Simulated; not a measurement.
Input file for C₃H₇AlO (`CO[CH]1[CH2][AlH]1`):

```yaml
crystal:
  periodic: [false, false, false]
  atoms:
    - {symbol: C, position_ang: [-1.563795, -1.193035, 0.262327]}
    - {symbol: O, position_ang: [-0.603240, -0.687782, -0.620084]}
    - {symbol: C, position_ang: [0.481394, -0.108807, 0.040959]}
    - {symbol: C, position_ang: [1.444197, 0.694502, -0.865645]}
    - {symbol: Al, position_ang: [0.786862, 1.721016, 0.609575]}
    - {symbol: H, position_ang: [-2.376831, -1.606276, -0.335905]}
    - {symbol: H, position_ang: [-1.152056, -1.987961, 0.900167]}
    - {symbol: H, position_ang: [-1.953833, -0.399813, 0.917038]}
    - {symbol: H, position_ang: [1.030046, -0.847156, 0.643743]}
    - {symbol: H, position_ang: [2.388601, 0.233204, -1.143834]}
    - {symbol: H, position_ang: [0.915496, 1.038432, -1.762689]}
    - {symbol: H, position_ang: [0.680158, 3.088477, 1.388345]}
basis:
  gaussian: {orbitals: def2-TZVPP}
correlation: {method: ccsd_t}
```

```sh
$ dft run in.yaml --threads 4 --pin off --events-out ev --progress --plain --max-ram 10444MiB
```

Output of the program, abridged:

```
Functional definition: HF
1569 factors; integrals over basis functions are off by at most 1.0e-3 eV
mean field evaluation 1: about -11816.4399 eV, gradient 4.1e1 eV
mean field evaluation 2: about -11816.7360 eV, gradient 4.2e1 eV
mean field evaluation 4: about -11821.4979 eV, gradient 5.0e0 eV
mean field evaluation 8: about -11821.5965 eV, gradient 3.6e-1 eV
mean field evaluation 16: about -11821.5973 eV, gradient 2.1e-6 eV
mean field -11821.59728859 eV, -434.4356873894 hartree, gradient 2.1e-6 eV, S^2 0.000000; 0 other end points of the search recorded, 0 dependent functions left out
9 core orbitals not correlated: weight in the atoms' cores, before any rotation towards them, 1.000 or more for the frozen orbitals, at most 0.000 for the correlated occupied ones
reference -11821.59728859 eV, -434.4356873894 hartree; 14, 14 occupied and 241, 241 virtual orbitals, 1569 factors
second order -22.54558471 eV of doubles, -0.00000000 eV of singles
cycle   1  -22.92605877 eV  change   -3.8e-1 eV  update   1.1e-1
cycle   2  -23.50411090 eV  change   -5.8e-1 eV  update   3.3e-2
cycle   3  -23.64130691 eV  change   -1.4e-1 eV  update   1.8e-2
cycle   4  -23.63418060 eV  change    7.1e-3 eV  update   4.8e-3
cycle   5  -23.63190226 eV  change    2.3e-3 eV  update   2.8e-3
cycle   6  -23.63302200 eV  change   -1.1e-3 eV  update   1.1e-3
cycle   7  -23.63273989 eV  change    2.8e-4 eV  update   5.1e-4
cycle   8  -23.63251742 eV  change    2.2e-4 eV  update   2.1e-4
cycle   9  -23.63256953 eV  change   -5.2e-5 eV  update   9.1e-5
cycle  10  -23.63261501 eV  change   -4.5e-5 eV  update   3.8e-5
cycle  11  -23.63257691 eV  change    3.8e-5 eV  update   1.8e-5
cycle  12  -23.63259304 eV  change   -1.6e-5 eV  update   8.6e-6
perturbative correction -0.98412814 eV, -0.0361660419 hartree
Total energy: -11846.21400977 eV, -435.3403352068 hartree
```

It took 49 s on 4 threads of an AMD EPYC 9R45 on a shared host, with 6.5 GiB of host memory at the peak.

The correlation energy is -24.617 eV, 4.0 % of it from (T); the T1 diagnostic reads 0.0123.
